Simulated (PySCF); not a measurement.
trichloroethylene (C$_{2}$HCl$_{3}$), singlet, at a GFN2-xTB geometry. Base run: DF-PBE0/aug-cc-pVDZ run with PySCF.

PySCF was given this input:
```python
from pyscf import gto, scf, dft
import numpy

mol = gto.M(
    atom='''
Cl    2.164304    0.650631   -0.024884
C     0.968681   -0.568927   -0.034553
C    -0.332364   -0.292371   -0.001418
Cl   -0.967282    1.297247    0.054353
Cl   -1.500229   -1.550861   -0.012694
H     1.336608   -1.581513   -0.069361
''',
    basis='aug-cc-pvdz',
    charge=0,
    spin=0,
    verbose=4,
)
print('smallest overlap eigenvalue', numpy.linalg.eigvalsh(mol.intor('int1e_ovlp'))[0])

mf = dft.RKS(mol)
mf.xc = 'pbe0'
mf = mf.density_fit(auxbasis='def2-universal-jkfit')
mf.kernel()
```

Variants of this job, named by their change (the `remove_linear_dep_` variants call `scf.addons.remove_linear_dep_` with both `threshold` and `lindep` set to the value shown):

```json
[
 {"change": "base", "ΔE vs base (mEh)": "0.000", "basis functions": "136", "orbitals kept": "136", "dipole (D)": "0.92", "SCF cycles": "9", "outcome": "converged"},
 {"change": "remove_linear_dep_ threshold = 1e-5", "ΔE vs base (mEh)": "0.000", "basis functions": "136", "orbitals kept": "136", "dipole (D)": "0.92", "SCF cycles": "9", "outcome": "converged"},
 {"change": "remove_linear_dep_ threshold = 1e-4", "ΔE vs base (mEh)": "-", "basis functions": "136", "orbitals kept": "-", "dipole (D)": "-", "SCF cycles": "50", "outcome": "not converged"},
 {"change": "remove_linear_dep_ threshold = 1e-3", "ΔE vs base (mEh)": "-", "basis functions": "136", "orbitals kept": "-", "dipole (D)": "-", "SCF cycles": "50", "outcome": "not converged"},
 {"change": "remove_linear_dep_ threshold = 1e-6", "ΔE vs base (mEh)": "0.000", "basis functions": "136", "orbitals kept": "136", "dipole (D)": "0.92", "SCF cycles": "9", "outcome": "converged"},
 {"change": "remove_linear_dep_ threshold = 1e-2", "ΔE vs base (mEh)": "-", "basis functions": "136", "orbitals kept": "-", "dipole (D)": "-", "SCF cycles": "50", "outcome": "not converged"},
 {"change": "remove_linear_dep_ threshold = 1e-8", "ΔE vs base (mEh)": "0.000", "basis functions": "136", "orbitals kept": "136", "dipole (D)": "0.92", "SCF cycles": "9", "outcome": "converged"},
 {"change": "cart = on", "ΔE vs base (mEh)": "___", "basis functions": "___", "orbitals kept": "___", "dipole (D)": "0.92", "SCF cycles": "9", "outcome": "converged"}
]
```

**Question.** Fill in the missing entries.

**Answer.** 
- cart = on, ΔE vs base (mEh): -3.823
- cart = on, basis functions: 146
- cart = on, orbitals kept: 146
